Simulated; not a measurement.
Results of a calculation; reference values are marked as such.
Species: Er+. Configuration: [Kr] 4d10 4f12 5s2 5p5 6s1 6p1 (not the ground configuration). Level of theory: non-relativistic Kohn-Sham, SCAN, spin-unpolarised, spherical densities, point nucleus; meta-GGA in the generalised Kohn-Sham scheme; relativity is left out, which matters for an element this heavy (a radial shooting solver on a logarithmic mesh with Libxc functionals).

X-ray form factor f0, the Fourier transform of the density (f0(0) = 67):

sin(theta)/lambda (1/angstrom)  f0 (electrons)
0.05                                    65.816
0.1                                     63.095
0.15                                    59.972
0.2                                     56.754
0.25                                    53.446
0.3                                     50.131
0.4                                     43.952
0.5                                     38.677
0.6                                     34.219
0.8                                     27.141
1                                       22.112
1.25                                    18.123
1.5                                     15.664
2                                       12.133

The run behind this took 0.13 s of wall time on one thread (processor not recorded).
